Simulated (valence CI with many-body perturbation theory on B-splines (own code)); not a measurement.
# Level structure of At LXXIII

Computed by valence CI with perturbative core correlation (CI+MBPT): three valence electrons over a frozen Dirac-Fock core [Ne], radial functions for each j: 11 s, 11 p, 10 d, 8 f, 5 g, 2 h, with the one-electron correlation potential Σ1 (screened to all orders), the two-electron term Σ2, the three-electron term Σ3, Breit, model QED; selected single and double excitations, second order for the rest, scaled by the run's own slope (own B-spline code, finite nucleus).

The last digits are not significant, and no measured levels were compared; by estimate large intervals hold to a few tenths of a per cent, small ones and those within an open d or f shell to about a per cent.

Levels 91 to 135 of 156, with energies above the lowest level, (3s^2 3p1/2) J=1/2. "Leading %" is the weight of the configuration and term that name the level; weights of strongly mixed levels are sums over their largest components and can fall short. In the jj column 3d3/2^4 stands for four electrons in 3d with j = 3/2. Lifetimes count E1, E2, E3, M1 and M2 decay at the calculated energies, and are blank where another channel may lead or the interval is too uncertain; long ones can be off by a factor of two.

```
No.  Configuration  Term     J  E (Ry)  Leading %      g                 Leading jj  Lifetime
 91         3p2 3d    4D   5/2  207.54         27  1.147       3p3/2^2 3d3/2 (98 %)   54.2 fs
 92         3p2 3d    4P   1/2  207.67         49  1.715       3p3/2^2 3d3/2 (99 %)   52.1 fs
 93         3p2 3d    2F   7/2  207.74         43  1.088       3p3/2^2 3d3/2 (99 %)   56.2 fs
 94         3p2 3d    2D   3/2  209.53         70  0.838       3p3/2^2 3d3/2 (99 %)   55.0 fs
 95         3p2 3d    2F   7/2  217.22         51  1.233      3p3/2^2 3d5/2 (100 %)   75.9 fs
 96         3p2 3d    4F   9/2  217.22         64  1.236      3p3/2^2 3d5/2 (100 %)   78.7 fs
 97         3p2 3d    2P   1/2  218.40         60  1.134       3p3/2^2 3d5/2 (99 %)   70.9 fs
 98         3p2 3d    2D   5/2  219.95         74  1.193      3p3/2^2 3d5/2 (100 %)   75.2 fs
 99         3p2 3d    2P   3/2  220.80         46  1.194       3p3/2^2 3d5/2 (98 %)   69.1 fs
100         3p2 3d    2D   5/2  221.10         52  1.180       3p3/2^2 3d5/2 (98 %)   70.4 fs
101         3p 3d2   4F°   3/2  225.18         30  0.883      3p3/2 3d3/2^2 (100 %)   56.8 fs
102         3p 3d2   4F°   5/2  225.81         34  0.970       3p3/2 3d3/2^2 (98 %)   59.1 fs
103         3p 3d2   2G°   7/2  225.88         35  1.024       3p3/2 3d3/2^2 (98 %)   61.2 fs
104         3p 3d2   4D°   1/2  225.91         71  0.228       3p3/2 3d3/2^2 (99 %)   56.4 fs
105         3p 3d2   2P°   3/2  228.22         35  1.342       3p3/2 3d3/2^2 (98 %)   57.1 fs
106         3p 3d2   4G°   9/2  235.10         59  1.161  3p3/2 3d3/2 3d5/2 (100 %)   88.7 fs
107         3p 3d2   4F°   7/2  235.60         32  1.193  3p3/2 3d3/2 3d5/2 (100 %)   84.3 fs
108         3p 3d2   2H°  11/2  236.56         68  1.132   3p3/2 3d3/2 3d5/2 (98 %)   97.7 fs
109         3p 3d2   4P°   5/2  236.69         49  1.415  3p3/2 3d3/2 3d5/2 (100 %)   82.4 fs
110         3p 3d2   2S°   1/2  236.78         42  1.637  3p3/2 3d3/2 3d5/2 (100 %)   78.7 fs
111         3p 3d2   4D°   3/2  236.79         45  1.099   3p3/2 3d3/2 3d5/2 (99 %)   79.1 fs
112         3p 3d2   2F°   5/2  236.82         44  1.062  3p3/2 3d3/2 3d5/2 (100 %)   81.3 fs
113         3p 3d2   2G°   7/2  237.28         39  1.097   3p3/2 3d3/2 3d5/2 (99 %)   86.1 fs
114         3p 3d2   2G°   7/2  238.32         39  1.112   3p3/2 3d3/2 3d5/2 (97 %)   81.8 fs
115         3p 3d2   2D°   5/2  238.49         52  1.170   3p3/2 3d3/2 3d5/2 (98 %)   79.0 fs
116         3p 3d2   2P°   3/2  238.81         37  1.251   3p3/2 3d3/2 3d5/2 (98 %)   76.5 fs
117         3p 3d2   2G°   9/2  238.83         72  1.068   3p3/2 3d3/2 3d5/2 (99 %)   85.8 fs
118         3p 3d2   2D°   3/2  239.64         55  1.085   3p3/2 3d3/2 3d5/2 (98 %)   78.9 fs
119         3p 3d2   2F°   5/2  240.10         70  0.943   3p3/2 3d3/2 3d5/2 (99 %)   79.8 fs
120         3p 3d2   2P°   1/2  240.51         76  0.678   3p3/2 3d3/2 3d5/2 (98 %)   77.8 fs
121            3d3    2D   3/2  245.06         42  0.738             3d3/2^3 (99 %)   61.0 fs
122         3p 3d2   4G°  11/2  246.45         68  1.196       3p3/2 3d5/2^2 (98 %)    162 fs
123         3p 3d2   2D°   5/2  247.48         49  1.208       3p3/2 3d5/2^2 (99 %)    141 fs
124         3p 3d2   2F°   7/2  247.65         50  1.221       3p3/2 3d5/2^2 (99 %)    148 fs
125         3p 3d2   4F°   9/2  247.92         54  1.203      3p3/2 3d5/2^2 (100 %)    140 fs
126         3p 3d2   2P°   1/2  249.30         67  0.945       3p3/2 3d5/2^2 (99 %)    129 fs
127         3p 3d2   2F°   7/2  250.58         53  1.160       3p3/2 3d5/2^2 (98 %)    126 fs
128         3p 3d2   2P°   3/2  250.88         68  1.274       3p3/2 3d5/2^2 (99 %)    137 fs
129         3p 3d2   2D°   5/2  250.88         60  1.149       3p3/2 3d5/2^2 (99 %)    125 fs
130         3p 3d2   2P°   3/2  252.15         51  1.246       3p3/2 3d5/2^2 (98 %)    121 fs
131            3d3    4F   5/2  255.54         79  1.050      3d3/2^2 3d5/2 (100 %)   88.6 fs
132            3d3    4P   3/2  256.15         38  1.147      3d3/2^2 3d5/2 (100 %)   86.4 fs
133            3d3    2H   9/2  256.30         49  1.015      3d3/2^2 3d5/2 (100 %)   96.7 fs
134            3d3    2G   7/2  256.45         51  1.021       3d3/2^2 3d5/2 (99 %)   92.4 fs
135            3d3    4P   1/2  256.70         56  1.772      3d3/2^2 3d5/2 (100 %)   85.0 fs
```

Where two levels of one J and parity lie close, their mixing, g and order are uncertain.

The run behind this took 67 s of wall time on one thread of Arm Neoverse V1. The host was shared with other jobs.
